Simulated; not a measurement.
Species: H2In, SMILES `[InH2]` (charge 0, multiplicity 2).

Task: Give a relaxed geometry from CAM-B3LYP-D3(BJ)/def2-TZVP.

Result: The end point of this relaxation, a bent molecule with two equal In–H bonds.
Z-matrix (Å, degrees):
```
In
H 1 1.7526
H 1 1.7526 2 120.40
```
